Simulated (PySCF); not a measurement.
AlFH2O2. Atoms are numbered in the order given.

```xyz
6

Al    -0.0147    -0.0060     0.0000
F     -1.6303     0.3851     0.0000
O      0.3955    -1.6495     0.0000
H      1.3061    -1.9653     0.0000
O      1.1763     1.2033     0.0000
H      0.9836     2.1479     0.0000
```
Charge 0, spin multiplicity 1.

Geometry: TPSSh-D3(BJ)/def2-SVP. One conformer was computed; it need not be the lowest.

Level of theory: HF/def2-TZVPD in PySCF.

ESP charges are fitted to the potential on shells at 1.4 to 2.0 van der Waals radii. Atomic charges (e):

```csv
atom,meta-Löwdin,ESP fit,IAO
Al1,1.60,1.47,1.68
F2,-0.61,-0.52,-0.63
O3,-0.85,-0.86,-0.90
H4,0.36,0.42,0.38
O5,-0.85,-0.93,-0.90
H6,0.36,0.43,0.38
```
